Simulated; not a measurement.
Results of a calculation; reference values are marked as such.
All-electron atom: Fe V in [Ar] 3d4.

Level of theory: scalar-relativistic Kohn-Sham, PBEsol, spin-polarised, spherical densities, point nucleus; open shells are filled with parallel spins first (a radial shooting solver on a logarithmic mesh with Libxc functionals).

Energy parts (hartree):
total: -1267.32708
kinetic: 1282.51975
electron-nucleus: -2983.78232
Hartree: 486.78480
exchange-correlation: -52.84931

Orbitals (lengths in bohr, moments of r in powers of bohr):
orbital	occ.	eigenvalue (hartree)	<r^4>	<r>	<1/r>
1s up	1	-259.1497	0.00005447	0.05850	25.96
1s down	1	-259.1499	0.00005446	0.05850	25.96
2s up	1	-32.37997	0.01244	0.2674	5.549
2s down	1	-32.28924	0.01233	0.2669	5.560
2p up	3	-27.92557	0.009522	0.2359	5.446
2p down	3	-27.85666	0.009409	0.2353	5.456
3s up	1	-5.66508	0.8348	0.7945	1.784
3s down	1	-5.47303	0.8532	0.7979	1.773
3p up	3	-4.40068	1.080	0.8277	1.658
3p down	3	-4.21169	1.119	0.8333	1.646
3d up	4	-2.39931	2.166	0.9117	1.391
3d down	0	-2.21399	2.455	0.9334	1.367

The highest occupied level is 3d up at -65.289 eV. Summed over all electrons, <r^2> = 10.98 bohr^2, which gives a Langevin (diamagnetic) susceptibility term of -8.69 x 10^-6 cm^3/mol. The density falls to 0.001 e/bohr^3 at r = 2.49 bohr.

Run time: the calculation behind this took 0.13 s (wall time) on one thread (processor not recorded).
